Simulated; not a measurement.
Reactions of Cl3H5N2Si2 (`N[SiH](Cl)[Si](N)(Cl)Cl`).

Program: an electronic-structure code. Geometries: PBE0-D4/def2-TZVP. ΔE: electronic, gas phase. CBS: MP2 limit from def2 TZ/QZ plus the TZ coupled-cluster correction, frozen cores. This one scheme is used for every species, atoms too. Functionals use def2-TZVPP. No spin–orbit coupling; open shells (•) take unrestricted orbitals. Spin–orbit coupling would lower the free atoms: a little for Cl, Si. For Ge outer-core shells are correlated without core-valence functions, so the limit isn't a true one: a few kJ/mol of doubt a bond, and 10 to 20 or more in all where bonds break to atoms. Scalar relativity is left out up to krypton. One conformer a species, not always the lowest.

```csv
reaction,MP2/CBS(def2) (kcal/mol),ωB97X-V (kcal/mol)
`N[SiH](Cl)[Si](N)(Cl)Cl` + `[NH2][GeH2][OH]` → `[NH2][GeH2][O][SiH](N)Cl` + `N[SiH](Cl)Cl`,-34.7,-33.5
`N[SiH](Cl)[Si](N)(Cl)Cl` + CH₃SH → `CS[SiH](N)Cl` + `N[SiH](Cl)Cl`,-17.6,-14.7
`N[SiH](Cl)[Si](N)(Cl)Cl` → 3 Cl• + 5 H• + 2 N• + 2 Si•,1006.0,989.5
`N[SiH](Cl)[Si](N)(Cl)Cl` + `N[SiH2]S` → `N[SiH2]S[SiH](N)Cl` + `N[SiH](Cl)Cl`,-21.1,-18.1
```

Question: Give the CCSD(T)/CBS values in the same order. (Estimate.)

Answer: the program gave: -33.8, -15.6, 982.4, -18.8 kcal/mol.

Largest T1 diagnostic: 0.012, for Si•.

Wall-clock times of runs on species here: PBE0-D4/def2-TZVP vibrational analysis (5 runs), 7.5 s to 2.6 min each. They ran on 2 to 4 threads of various AMD EPYC, Arm Neoverse and Intel Xeon processors. Shared hosts; development build.
